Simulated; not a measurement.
Reactions of ClH₇N₂Si₂ (`N[SiH2]N[SiH2]Cl`).

Program: an electronic-structure code. Geometries: PBE0-D4/def2-TZVP. ΔE: electronic, gas phase. CBS: MP2 limit from def2 TZ/QZ plus the TZ coupled-cluster correction, frozen cores. This one scheme is used for every species, atoms too. Functionals use def2-TZVPP. Open shells (•) are unrestricted, without spin–orbit coupling. Spin–orbit coupling would lower the free atoms: a little for Cl, Si. For Br outer-core shells are correlated without core-valence functions, so the limit isn't a true one: a few kJ/mol of doubt a bond, and 10 to 20 or more in all where bonds break to atoms. Scalar relativity is left out up to krypton. Each species was taken in one conformer, which may not be the lowest.

```csv
reaction,CCSD(T)/CBS(def2) (kcal/mol)
`N[SiH2]N[SiH2]Cl` → Cl• + 7 H• + 2 N• + 2 Si•,962.8
`N[SiH2]N[SiH2]Cl` + H₂O → `N[SiH2]N[SiH2]O` + HCl,?
`N[SiH2]N[SiH2]Cl` + CH₃OH → `CO[SiH2]N[SiH2]Cl` + NH₃,-11.6
`N[SiH2]N[SiH2]Cl` + `CN[SiH2]Cl` → `CN([SiH2]Cl)[SiH2]Cl` + `N[SiH2]N`,?
`N[SiH2]N[SiH2]Cl` + H₂ → `[SiH3]N[SiH2]Cl` + NH₃,10.8
`N[SiH2]N[SiH2]Cl` + H₂O → `O[SiH2]N[SiH2]Cl` + NH₃,-10.1
`N[SiH2]N[SiH2]Cl` + `[CH3][AlH][O]C[SiH3]` → `N[SiH2]OC[SiH3]` + `[CH3][AlH][NH][SiH2]Cl`,?
`N[SiH2]N[SiH2]Cl` + HBr → `Cl[SiH2]Br` + `N[SiH2]N`,-4.6
`N[SiH2]N[SiH2]Cl` + `O[SiH](F)S` → `O[SiH](F)S[SiH2]Cl` + `N[SiH2]N`,1.8
`N[SiH2]N[SiH2]Cl` → `N[SiH2]N` + `[SiH]Cl`,64.7
```

Question: Fill in the missing values. (Estimate.)

Answer: Computed: `N[SiH2]N[SiH2]Cl` + H₂O → `N[SiH2]N[SiH2]O` + HCl: +1.6 kcal/mol; `N[SiH2]N[SiH2]Cl` + `CN[SiH2]Cl` → `CN([SiH2]Cl)[SiH2]Cl` + `N[SiH2]N`: +1.6 kcal/mol; `N[SiH2]N[SiH2]Cl` + `[CH3][AlH][O]C[SiH3]` → `N[SiH2]OC[SiH3]` + `[CH3][AlH][NH][SiH2]Cl`: -0.7 kcal/mol.

Largest T1 diagnostic: 0.013, for `[SiH]Cl`.

Wall times of runs on species here (2 to 14 atoms): PBE0-D4/def2-TZVPP single point (21 runs), 0.05 to 5.5 s each on 2 to 4 threads, plus one NVIDIA H100 GPU for 3 of the runs; PBE0-D4/def2-TZVP relaxation (21 runs), 0.15 s to 5.7 min each on 2 to 4 threads, plus one NVIDIA H100 GPU for 3 of the runs. They ran on various AMD EPYC, Arm Neoverse and Intel Xeon processors (where recorded). Some hosts and some GPUs were shared, and the program was a development build.
